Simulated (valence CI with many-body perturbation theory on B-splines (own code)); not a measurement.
Db32+: calculated level list

Method: valence CI with perturbative core correlation (CI+MBPT): five valence electrons over a frozen Dirac-Fock core [Xe] 4f14, radial functions for each j: 7 s, 7 p, 8 d, 6 f, 4 g, 1 h, with the one-electron correlation potential Σ1 (screened to all orders), the two-electron term Σ2, the three-electron term Σ3, Breit, model QED; selected single and double excitations, second order for the rest, scaled by the run's own slope (own B-spline code, finite nucleus).

The last digits are not significant, and no measured levels were compared; by estimate large intervals hold to a few tenths of a per cent, small ones and those within an open d or f shell to about a per cent. Among the levels kept, up to 280 cm⁻¹ of a level comes from second order outside the variational space, and about a tenth of that is noise between levels of different J, which matters for small intervals. Only levels of the ground parity were solved; by the run's estimate the other parity begins above the list, which can be wrong where configurations are misplaced.

Levels 1 to 33 of 33, with energies above the lowest level, (5d3/2^4 5d5/2) J=5/2. "Leading %" is the weight of the configuration and term that name the level; weights of strongly mixed levels are sums over their largest components and can fall short, so below about 35 % the name and the second component can differ from the true leading terms, or belong to a minority configuration. In the jj column 3d3/2^4 stands for four electrons in 3d with j = 3/2.

| No. | Configuration | Term | J | E (eV) | Leading % | Second component | Leading jj | g |
| --- | --- | --- | --- | --- | --- | --- | --- | --- |
| 1 | 5d5 | 2D | 5/2 | 0.000 | 26 | 24 % 5d5 4P | 5d3/2^4 5d5/2 (98 %) | 1.261 |
| 2 | 5d5 | 6S | 5/2 | 21.949 | 33 | 22 % 5d5 2F | 5d3/2^3 5d5/2^2 (96 %) | 1.338 |
| 3 | 5d5 | 4G | 7/2 | 25.269 | 30 | 24 % 5d5 2F | 5d3/2^3 5d5/2^2 (99 %) | 1.175 |
| 4 | 5d5 | 4D | 3/2 | 25.698 | 39 | 26 % 5d5 4P | 5d3/2^3 5d5/2^2 (99 %) | 1.141 |
| 5 | 5d5 | 2H | 11/2 | 26.112 | 45 | 30 % 5d5 4G | 5d3/2^3 5d5/2^2 (99 %) | 1.102 |
| 6 | 5d5 | 2G | 9/2 | 27.334 | 34 | 24 % 5d5 4G | 5d3/2^3 5d5/2^2 (98 %) | 1.137 |
| 7 | 5d5 | 2D | 5/2 | 28.277 | 37 | 23 % 5d5 4D | 5d3/2^3 5d5/2^2 (97 %) | 1.128 |
| 8 | 5d5 | 4P | 1/2 | 29.296 | 36 | 34 % 5d5 2S | 5d3/2^3 5d5/2^2 (95 %) | 1.745 |
| 9 | 5d5 | 2F | 7/2 | 29.469 | 40 | 36 % 5d5 2G | 5d3/2^3 5d5/2^2 (99 %) | 1.065 |
| 10 | 5d5 | 2D | 3/2 | 34.397 | 64 | 18 % 5d5 4F | 5d3/2^3 5d5/2^2 (95 %) | 0.804 |
| 11 | 5d5 | 6S | 5/2 | 46.923 | 37 | 26 % 5d5 2D | 5d3/2^2 5d5/2^3 (96 %) | 1.336 |
| 12 | 5d5 | 4D | 7/2 | 49.483 | 52 | 42 % 5d5 4G | 5d3/2^2 5d5/2^3 (99 %) | 1.215 |
| 13 | 5d5 | 4G | 11/2 | 50.038 | 50 | 49 % 5d5 2I | 5d3/2^2 5d5/2^3 (99 %) | 1.098 |
| 14 | 5d5 | 4G | 9/2 | 50.393 | 64 | 34 % 5d5 2G | 5d3/2^2 5d5/2^3 (98 %) | 1.148 |
| 15 | 5d5 | 4D | 1/2 | 51.277 | 78 | 18 % 5d5 2S | 5d3/2^2 5d5/2^3 (98 %) | 0.440 |
| 16 | 5d5 | 2I | 13/2 | 51.845 | 100 |  | 5d3/2^2 5d5/2^3 (100 %) | 1.074 |
| 17 | 5d5 | 4P | 3/2 | 52.016 | 53 | 35 % 5d5 4F | 5d3/2^2 5d5/2^3 (98 %) | 1.167 |
| 18 | 5d5 | 2F | 5/2 | 52.217 | 42 | 32 % 5d5 4D | 5d3/2^2 5d5/2^3 (98 %) | 1.020 |
| 19 | 5d5 | 2H | 9/2 | 54.096 | 52 | 48 % 5d5 4F | 5d3/2^2 5d5/2^3 (99 %) | 1.110 |
| 20 | 5d5 | 2G | 7/2 | 54.569 | 61 | 35 % 5d5 2F | 5d3/2^2 5d5/2^3 (99 %) | 0.989 |
| 21 | 5d5 | 4F | 5/2 | 54.880 | 65 | 26 % 5d5 2D | 5d3/2^2 5d5/2^3 (99 %) | 1.056 |
| 22 | 5d5 | 2D | 3/2 | 54.970 | 82 | 16 % 5d5 4D | 5d3/2^2 5d5/2^3 (95 %) | 0.869 |
| 23 | 5d5 | 4P | 1/2 | 56.640 | 48 | 42 % 5d5 2P | 5d3/2^2 5d5/2^3 (92 %) | 1.751 |
| 24 | 5d5 | 2G | 7/2 | 57.013 | 48 | 32 % 5d5 2F | 5d3/2^2 5d5/2^3 (98 %) | 1.035 |
| 25 | 5d5 | 2G | 9/2 | 59.348 | 80 | 10 % 5d5 2H | 5d3/2^2 5d5/2^3 (98 %) | 1.106 |
| 26 | 5d5 | 2P | 3/2 | 62.982 | 74 | 23 % 5d5 2D | 5d3/2^2 5d5/2^3 (98 %) | 1.186 |
| 27 | 5d5 | 2D | 5/2 | 64.359 | 81 | 9 % 5d5 2F | 5d3/2^2 5d5/2^3 (97 %) | 1.184 |
| 28 | 5d5 | 4P | 5/2 | 75.131 | 34 | 26 % 5d5 2F | 5d3/2 5d5/2^4 (97 %) | 1.256 |
| 29 | 5d5 | 2F | 7/2 | 77.810 | 28 | 27 % 5d5 4F | 5d3/2 5d5/2^4 (99 %) | 1.188 |
| 30 | 5d5 | 4D | 3/2 | 78.425 | 32 | 28 % 5d5 2D | 5d3/2 5d5/2^4 (99 %) | 1.020 |
| 31 | 5d5 | 2H | 11/2 | 78.684 | 54 | 26 % 5d5 2I | 5d3/2 5d5/2^4 (99 %) | 1.078 |
| 32 | 5d5 | 2G | 9/2 | 80.231 | 50 | 20 % 5d5 4F | 5d3/2 5d5/2^4 (98 %) | 1.121 |
| 33 | 5d5 | 2D | 5/2 | 81.413 | 57 | 23 % 5d5 2F | 5d3/2 5d5/2^4 (97 %) | 1.114 |

The ionisation energy to 5d4 3P_0 of the next ion comes out as 1023.5 eV (NIST: 1022 ± 4 eV (theoretical)). All 33 levels together are meant to be complete up to 81.845 eV.

Cost: the calculation behind this needed 3.2 min on one thread of Arm Neoverse V1. The host was shared with other jobs, which can slow a run.
